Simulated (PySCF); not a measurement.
C4H14B2, singlet, at a GFN2-xTB geometry; DF-B3LYP/6-31G* run with PySCF.

Input for PySCF:
```python
from pyscf import gto, scf, dft

mol = gto.M(
    atom='''
B     0.92295341   -0.01444142   -0.00097291
B    -0.92295341    0.01444142    0.00097291
H     0.01500207    0.95935523   -0.00846972
C     1.76753121   -0.01562011    1.36148449
H     2.40450873   -0.89582193    1.43186004
H     1.14885559    0.00194786    2.25555248
H     2.43173645    0.84534116    1.41648808
C     1.76428106   -0.03964205   -1.36520747
H     2.40110750   -0.92096052   -1.42158252
H     2.42833522    0.82020257   -1.43695448
H     1.14347559   -0.03781590   -2.25796889
H    -0.01500207   -0.95935523    0.00846972
C    -1.76428106    0.03964205    1.36520747
H    -2.42833522   -0.82020257    1.43695448
H    -2.40110750    0.92096052    1.42158252
H    -1.14347559    0.03781590    2.25796889
C    -1.76753121    0.01562011   -1.36148449
H    -2.43173645   -0.84534116   -1.41648808
H    -1.14885559   -0.00194786   -2.25555248
H    -2.40450873    0.89582193   -1.43186004
''',
    basis='6-31g*',
    verbose=4,
    max_memory=1800,
)

mf = dft.RKS(mol)
mf.xc = 'b3lyp'
mf = mf.density_fit(auxbasis='def2-universal-jkfit')
mf.kernel()
```

Question: What does PySCF print? Leave out banner, timings and long lists.

Answer: 
```
PySCF version 2.14.0

[INPUT] verbose = 4
[INPUT] num. atoms = 20
[INPUT] num. electrons = 48
[INPUT] charge = 0
[INPUT] spin (= nelec alpha-beta = 2S) = 0
[INPUT] symmetry False subgroup None
[INPUT] Mole.unit = angstrom
[INPUT] Symbol           X                Y                Z      unit          X                Y                Z       unit  Magmom
[...]
nuclear repulsion = 222.667432382442
number of shells = 64
number of NR pGTOs = 218
number of NR cGTOs = 112
basis = 6-31g*
ecp = {}

******** <class 'pyscf.df.df_jk.DFRKS'> ********
method = DFRKS
initial guess = minao
damping factor = 0
level_shift factor = 0
DIIS = <class 'pyscf.scf.diis.CDIIS'>
diis_start_cycle = 1
diis_space = 8
diis_damp = 0
SCF conv_tol = 1e-09
SCF conv_tol_grad = None
SCF max_cycles = 50
direct_scf = False
XC library pyscf.dft.libxc version 7.1.2
    S. Lehtola, C. Steigemann, M. J. T. Oliveira, and M. A. L. Marques,  SoftwareX 7, 1–5 (2018)
XC functionals = b3lyp
    P. J. Stephens, F. J. Devlin, C. F. Chabalowski, and M. J. Frisch,  J. Phys. Chem. 98, 11623 (1994)
radial grids:
    Treutler-Ahlrichs [JCP 102, 346 (1995); DOI:10.1063/1.469408] (M4) radial grids

becke partition: Becke, JCP 88, 2547 (1988); DOI:10.1063/1.454033
pruning grids: <function nwchem_prune>
grids dens level: 3
symmetrized grids: False
atomic radii adjust function: <function treutler_atomic_radii_adjust>
small_rho_cutoff = 0
Set gradient conv threshold to 3.16228e-05
Initial guess from minao.
tot grids = 221880
******** <class 'pyscf.df.df.DF'> ********
auxbasis = def2-universal-jkfit
init E= -210.677015812638
[...]
cycle= 1 E= -210.467857800602  delta_E= 0.209  |g|= 0.655  |ddm|= 3.53
[...]
cycle= 2 E= -210.438420805978  delta_E= 0.0294  |g|= 0.732  |ddm|= 1.28
[...]
cycle= 3 E= -210.583804418218  delta_E= -0.145  |g|= 0.0153  |ddm|= 0.685
[...]
cycle= 4 E= -210.583844933863  delta_E= -4.05e-05  |g|= 0.00964  |ddm|= 0.0295
[...]
cycle= 5 E= -210.583873651091  delta_E= -2.87e-05  |g|= 0.00138  |ddm|= 0.0154
[...]
cycle= 6 E= -210.58387425055  delta_E= -5.99e-07  |g|= 0.000178  |ddm|= 0.00252
[...]
cycle= 7 E= -210.583874259463  delta_E= -8.91e-09  |g|= 3.14e-05  |ddm|= 0.00032
[...]
cycle= 8 E= -210.583874259777  delta_E= -3.15e-10  |g|= 2.52e-06  |ddm|= 5.82e-05
[...]
Extra cycle  E= -210.58387425978  delta_E= -2.56e-12  |g|= 2.03e-06  |ddm|= 5.39e-06
converged SCF energy = -210.58387425978
```
